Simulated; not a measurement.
Results of a calculation; reference values are marked as such.
Neutral protactinium inside a hard spherical wall (all orbitals vanish at R), configuration held at [Rn] 5f2 6d1 7s2 and not refilled when levels cross. Code: a radial shooting solver on a logarithmic mesh with Libxc functionals. Model: scalar-relativistic Kohn-Sham, r2SCAN, spin-unpolarised, spherical densities, finite nucleus; meta-GGA in the generalised Kohn-Sham scheme; Fermi nuclear charge, rms radius 5.6995 fm. Eigenvalues in eV, with the zero of energy where the potential of the charges vanishes at infinity; a dash marks a level that is unbound or too diffuse for the functional's potential to be trusted. A positive occupied level is held by the wall or, in an anion where self-interaction has pushed it up, behind a barrier. The pressure on the wall is -dE/dV.

| R (bohr) | E (hartree) | kinetic (hartree) | e(6p) | e(7s) | e(6d) | e(5f) | e(7p, empty) | e(7d, empty) | pressure (GPa) |
|---|---|---|---|---|---|---|---|---|---|
| free | -27193.7920 | 31802.028 | -23.201 | -4.255 | -2.274 | -2.064 | -1.009 | - | 0 |
| 20 | -27193.7920 | 31802.028 | -23.201 | -4.255 | -2.274 | -2.064 | -1.008 | 0.971 | < 0.0001 |
| 15 | -27193.7920 | 31802.028 | -23.199 | -4.253 | -2.272 | -2.061 | -0.994 | 1.720 | 0.000186 |
| 8 | -27193.7711 | 31802.181 | -22.457 | -3.615 | -1.620 | -1.317 | 0.415 | 7.156 | 0.753 |
| 5 | -27193.3739 | 31804.004 | -18.375 | 2.824 | 2.951 | 3.092 | 11.366 | 27.281 | 42.9 |
| 4 | -27192.4405 | 31807.983 | -13.600 | 14.341 | 9.629 | 8.601 | 28.352 | 52.202 | 257 |
| 3.5 | -27191.1251 | 31813.409 | -8.450 | 28.177 | 17.187 | 14.339 | 46.991 | 77.070 | 739 |

Cost: 7 timed runs behind this took 0.14 to 0.15 s of wall time each (median 0.14 s), on one thread (processor not recorded).
